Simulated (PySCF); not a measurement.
H9N3Si2, SMILES N[SiH2]N[SiH2]N. Heavy atoms are numbered as in [NH2:1][SiH2:2][NH:3][SiH2:4][NH2:5]. Hydrogens are named by the atom that carries them.

Coordinates come from a B3LYP-D3(BJ)/def2-SVP optimisation. One conformer was computed; it need not be the lowest.

All values below come from PBE/def2-TZVP (PySCF).

ESP charges are fitted to the potential on shells at 1.4 to 2.0 van der Waals radii. Atomic charges (e), one atom of each kind:

```csv
atom,Mulliken,IAO,ESP fit,meta-Löwdin,Löwdin
N1 (NH2),-0.58,-0.85,-0.97,-0.73,-0.27
Si2 (SiH2),0.35,0.96,0.52,0.78,0.05
N3 (NH),-0.42,___,-0.49,-0.78,-0.18
H on N1,0.23,___,0.38,0.24,0.16
H on Si2,-0.06,___,-0.11,-0.13,-0.04
H on N3,0.21,0.27,0.30,0.24,0.18
```

### Question
Complete the blanks. (An estimate is asked for; the answer gives what the named calculation found.)

### Answer

- N3 (NH), IAO: -0.92
- H on N1, IAO: 0.27
- H on Si2, IAO: -0.16

### Question
Give the Mayer and Wiberg (Löwdin basis) orders of the bonds. (An estimate is asked for; the answer gives what the named calculation found.)

### Answer

```
bond    Mayer  Wiberg
------  -----  ------
N1–Si2   1.18    1.56
Si2–N3   1.13    1.42
N3–Si4   1.13    1.42
Si4–N5   1.18    1.56
```
